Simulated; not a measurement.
Harmonic frequencies (cm⁻¹) at PBE0-D4/def2-TZVP from the program: 90, 124, 149, 150, 154, 159, 224, 478, 483, 507, 511, 540, 646, 669, 678, 1176, 1418, 1419, 1542, 3017, 3100, 3111, 3554, 3646.

Each molecule was computed in one conformer, which needn't be the lowest.

Question: Which molecule is it?
A. `[NH2][Zr]([OH])([Cl])[Cl]`
B. `[OH][Zr]([OH])([OH])[I]`
C. `[OH][Zr]([OH])([OH])[Cl]`
D. `[CH3][Zr]([NH2])([F])[F]`

Answer: D.

Wall times of runs on species here: PBE0-D4/def2-TZVP vibrational analysis (4 runs), 57 s to 2.9 min each. They ran on 2 to 4 threads of various AMD EPYC and Arm Neoverse processors, plus one NVIDIA H100 GPU for one of the runs. Shared hosts and GPUs; development build.
